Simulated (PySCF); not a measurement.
Polarisability and C₆ of Ds⁷²⁺ (darmstadtium, charge +72)

[Kr] 4d2, high-spin 3F determinant. Computed with PySCF 2.14 in an even-tempered Gaussian basis (17 s from 14 bohr⁻², ratio 2.5; 11 p from 18 bohr⁻², ratio 2.5; 8 d from 18 bohr⁻², ratio 2.5; 4 f from 71 bohr⁻², ratio 2.7; 3 g from 110 bohr⁻², ratio 2.7), with the non-relativistic Hamiltonian (point nucleus). Coupled (time-dependent) response in atomic units; α is the mean over directions.

```tsv
method	mean α (bohr³)	C₆ (like pair)	S(−4)
UHF	0.01017	0.001145	6.647e-05
PBE0	0.01014	0.001134	6.730e-05
```

S(−4) is the Cauchy moment in α(ω) = α(0) + S(−4) ω² + …

Spin-orbit coupling is absent.

α(iu) at PBE0:

```
u (hartree)  α(iu) (bohr³)
          0        0.01014
       1.00        0.01008
       2.00       0.009882
       4.00       0.009181
       6.00       0.008232
       8.00       0.007224
       10.0       0.006280
       15.0       0.004462
       20.0       0.003329
       30.0       0.002166
       50.0       0.001327
```

A single London oscillator, α(iu) = α/(1 + u²/ω²), gives C₆ = (3/4) ω α². Matching the computed C₆ needs ω = 4 × 0.001134 / (3 × 0.01014²) = 14.7 hartree.

For an ion, C₆ is the dispersion term alone; charge-induced terms of lower order in 1/R come first.

A non-relativistic calculation at this Z misses sizeable relativistic shifts. Spin-orbit coupling is strong in this species (close to jj coupling), so the high-spin LS determinant is a model state, not a physical level.
